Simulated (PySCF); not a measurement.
C₅H₆O₂. Atoms are numbered in the order given.

```xyz
13

C     -0.7596    -2.7089     0.0000
C     -0.0676    -1.7190     0.0000
C      0.8078    -0.5314     0.0000
O      0.5248     0.4029     1.0282
C      0.2618     1.3564     0.0000
C     -1.1459     1.8926     0.0000
O      0.5248     0.4029    -1.0282
H     -1.3829    -3.5868     0.0000
H      1.8687    -0.8505     0.0000
H      1.0149     2.1695     0.0000
H     -1.3080     2.5130    -0.8947
H     -1.3080     2.5130     0.8947
H     -1.8610     1.0575     0.0000
```
Charge 0, spin multiplicity 1.

The structure is a stationary point at ωB97X-D3(BJ)/def2-SVP. The structure was generated by enumeration; whether it is a known compound was not checked.

Level of theory: PySCF with r2SCAN/def2-TZVP.

Symmetry labels are those of the subgroup Cs that the program uses (full group Cs).

Computed valence orbital energies around the gap with their symmetry:
```csv
orbital,symmetry,energy (eV)
HOMO−7,A',-10.55
HOMO−6,A",-10.32
HOMO−5,A',-9.58
HOMO−4,A",-8.30
HOMO−3,A",-7.94
HOMO−2,A',-7.33
HOMO−1,A",-7.29
HOMO,A',-6.37
LUMO,A",-0.97
LUMO+1,A',-0.17
LUMO+2,A',1.67
LUMO+3,A",1.97
```
